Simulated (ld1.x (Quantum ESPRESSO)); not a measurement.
## Before and after: TM potential for Rn (Z = 86)

ld1.x (Quantum ESPRESSO) 7.5 input, shortened:

```
&input
   title='Rn', zed=86., rel=2, dft='PBE', iswitch=3,
   config='[Xe] 4f14 5d10 6s2 6p6', rel_dist='average'
 /
 &inputp
   pseudotype=2, tm=.true., lloc=0,
   nlcc=.true., new_core_ps=.true., rcore=1.20
 /
3
6P  2  1   6.00   0.00  1.70  1.70  0.0
5D  3  2  10.00   0.00  1.20  1.20  0.0
6S  1  0   2.00   0.00  1.75  1.75  0.0
 &test
   configts(1)='5d10 6s2 6p6'
 /
```

Open shells are filled in proportion to 2j + 1 (rel_dist='average').

All-electron outer shells of the reference configuration (PBE, scalar-relativistic, ld1.x):

```tsv
shell	level (eV)	outermost node (bohr)	outermost maximum (bohr)
5s	-201.65	0.42	0.72
5p	-127.78	0.45	0.81
5d	-46.27	0.48	0.94
6s	-21.88	0.90	1.64
6p	-7.71	1.04	2.06
```

Change: local potential the p channel.

Cutoffs: the cutoffs (Ry, on a coarse ladder) from which the occupation-weighted sum of valence levels, in a spherical-Bessel basis at the reference potential, stays within 10 and 1 mRy of its value at 400 Ry; they do not see the model core or the augmentation charge, which bear on the density cutoff. Errors are all-electron minus pseudo energies relative to the spin-unpolarised reference configuration.

Question: Predict the effect on cutoff, ghosts and configuration errors.

Answer: The potential gets neither clearly harder nor softer (110 Ry and 160 Ry → 110 Ry and 160 Ry); a bound ghost appears in s, which as a rule spoils a file; the miss of the reference levels goes from 0.00 to 2.80 eV; the number of tests that count goes from 6 to 7; of the 6 tests that both files solve, the error grows in 6 and shrinks in 0 by more than 15 % and 0.3 meV (median size 28.3 → 644.1 meV). In the separable form a ghost depends on how the local part lies against the semilocal potential of the channel, so the choice of the local part can create or remove one. In the changed file the local p channel has no projectors, so it cannot carry the spin–orbit splitting, and the file is wrong for that shell.

| quantity | base | changed |
| --- | --- | --- |
| cutoff, loose | 110 Ry | 110 Ry |
| cutoff, tight | 160 Ry | 160 Ry |
| bound ghosts | none | s |
| largest miss of a reference level, eV | 0.00 | 2.80 |
| tests counted (converged, no solver errors) | 6 of 7 | 7 of 7 |
| error for 5d10 6s2 6p4, meV [ΔE 32.66 eV] | +17 | +1062 |
| error for 5d10 6s2 6p3, meV [ΔE 62.66 eV] | +40 | +1777 |
| error for 5d10 6s2 6p2, meV [ΔE 102.59 eV] | +67 | +2623 |
| error for 5d10 6s2 6p5.5, meV [ΔE 4.97 eV] | +0.7 | +226 |
| error for 5d10 6s1 6p6, meV [ΔE 26.55 eV] | +8.9 | +25 |
| error for 5d9 6s2 6p6, meV [ΔE 52.92 eV] | -145 | -173 |
| s: phases at 1.90 bohr within 0.05 rad from the reference energy up to (Ry; the scan ends near 5) | 4.9 | to the end of the scan |
| p1/2: phases at 1.90 bohr within 0.05 rad from the reference energy up to (Ry; the scan ends near 5) | to the end of the scan | n/a |
| p3/2: phases at 1.90 bohr within 0.05 rad from the reference energy up to (Ry; the scan ends near 5) | 1.1 | n/a |
| d3/2: phases at 1.90 bohr within 0.05 rad from the reference energy up to (Ry; the scan ends near 5) | 0.4 | -0.3 |
| d5/2: phases at 1.90 bohr within 0.05 rad from the reference energy up to (Ry; the scan ends near 5) | 0.8 | 0.0 |

Base: Tests not counted: 5d10 6s2 6p5 (solver errors, printed error +3.4 meV). Changed file: These tests converged, but a pseudo level misses the all-electron one widely, so the file describes the atom poorly there or has found another state: 5d10 6s2 6p5: 6p by 3.2 eV; 5d10 6s2 6p4: 6p by 3.6 eV; 5d10 6s2 6p3: 6p by 4.0 eV; 5d10 6s2 6p2: 6p by 4.4 eV; 5d10 6s2 6p5.5: 6p by 3.0 eV; 5d10 6s1 6p6: 6p by 3.3 eV; 5d9 6s2 6p6: 6p by 3.5 eV. A true bound ghost makes a file unfit for plane-wave use even where its test errors are small: the radial tests pick states by their node count and pass the ghost by.

Timing: two timed runs behind this took 1.8 s of wall time each, on one thread (processor not recorded).
